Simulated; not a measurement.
One composition, many first guesses: C2H6N, drawn as CC[NH]. Multiplicity 2 throughout.

Start A:

```xyz
9

C     -0.7503     0.4523     0.2709
C      0.6251    -0.1960     0.1750
N      1.0163    -0.3824    -1.1472
H     -1.5000    -0.1690    -0.2114
H     -0.7343     1.4276    -0.2051
H     -1.0165     0.5908     1.3141
H      1.3685     0.4172     0.7247
H      0.6266    -1.1572     0.7297
H      0.3648    -0.9833    -1.6505
```
Charge 0, spin multiplicity 2.

Level of theory: PBE0-D3(BJ)/def2-TZVP, unrestricted as run.

|  | start | first stationary point | final structure | point group; torsions C1-C2-N3-H9, H4-C1-C2-N3 (°) | ΔE (kcal/mol) |
|---|---|---|---|---|---|
| A | torsions set: C1-C2-N3-H9 = -60 deg, H4-C1-C2-N3 = 60 deg | minimum | same bonds | C1; -44, 61 | 0.7 |
| B | torsions set: C1-C2-N3-H9 = 0 deg, H4-C1-C2-N3 = 60 deg | first-order saddle (Cs; mode on H; against the end: another conformation, C–C–N–H torsions 0° against 44°) | same bonds | C1; 44, 59 | 0.7 |
| C | torsions set: C1-C2-N3-H9 = -60 deg, H4-C1-C2-N3 = 180 deg | minimum | same bonds | C1; -44, -179 | 0.7 |
| D | torsions set: C1-C2-N3-H9 = 180 deg, H4-C1-C2-N3 = 180 deg | minimum | same bonds | Cs; -180, -180 | 0.0 |
| E | torsions set: C1-C2-N3-H9 = -60 deg, H4-C1-C2-N3 = -60 deg | minimum | same bonds | C1; -44, -59 | 0.7 |
| F | reference geometry (rough xTB geometry) | minimum | same bonds | Cs; -180, -180 | 0.0 |
| G | torsions set: C1-C2-N3-H9 = 120 deg, H4-C1-C2-N3 = 0 deg | minimum | same bonds | Cs; 180, 60 | 0.0 |

A symmetric start tends to keep its symmetry and may stop on a saddle point; such points were followed down their imaginary modes. ΔE is the electronic energy of the final structure above the lowest one found. Bonds are judged by distance (1.2 times the sum of covalent radii, 1.32 for bridging hydrogen, 1.5 where pieces are held stiffly; atoms across a flat four-ring of two O, N, S or halogen bridges, and doubly bridged s-block atoms, are not joined). These are local relaxations, not a global search.
